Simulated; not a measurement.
Reaction (ligand exchange at the Si–C bond): `C=[C]([SiH3])[GeH3]` + `[OH][Al]([SH])[SH]` → `[SiH3][O][Al]([SH])[SH]` + `C=[CH][GeH3]`

Calculated with an electronic-structure code (gas phase, PBE0-D4/def2-TZVP geometries, no zero-point term in ΔE). CCSD(T)/CBS is the MP2 limit (def2-TZVPP, def2-QZVPP) plus CCSD(T) − MP2 in def2-TZVPP, frozen cores. Functionals use def2-TZVPP. B3LYP here is the variant with VWN-RPA as its local correlation; programs differ in this. For Ge outer-core shells are correlated without core-valence functions, which leaves a few kJ/mol of doubt a bond. Scalar relativity is left out up to krypton. One conformer a species, not always the lowest.

Q: Is it downhill or uphill in electronic energy at CCSD(T)/CBS, and by how much? (An estimate is asked.)

A: The calculation gave: Downhill: ΔE = -104.0 kJ/mol.

Q: What do these levels give: r2SCAN-D4, B3LYP-D4, ωB97X-V, B2PLYP, HF/def2-TZVPP, CCSD/def2-TZVPP? (Estimate.)

A: Computed: r2SCAN-D4 -103.6, B3LYP-D4 -107.3, ωB97X-V -106.1, B2PLYP -110.7, HF/def2-TZVPP -133.5, CCSD/def2-TZVPP -110.2 kJ/mol.

Largest T1 diagnostic among the species: 0.012.

In def2-TZVPP, CCSD(T) changes the Hartree–Fock value by +28.1 kJ/mol (the triples alone add +4.7 kJ/mol) and MP2 changes it by +29.7 kJ/mol. The D4 term adds +5.1 kJ/mol with B3LYP and +2.5 kJ/mol with PBE0; it sums over pairs of atoms, weighted by their polarisabilities, and B3LYP, whose exchange is more repulsive, gets the larger term.

Wall-clock times of runs on species here (7 to 12 atoms): PBE0-D4/def2-TZVPP single point (4 runs), 3 to 4.3 s each; r2SCAN-D4/def2-TZVPP single point (4 runs), 4.3 to 6 s each; PBE0-D4/def2-TZVP relaxation (4 runs), 19 to 97 s each; CCSD(T)/def2-TZVPP single point (4 runs), 50 s to 3.4 min each. They ran on 2 to 4 threads of Arm Neoverse V2 (where recorded). Some hosts were shared, and the program was a development build.
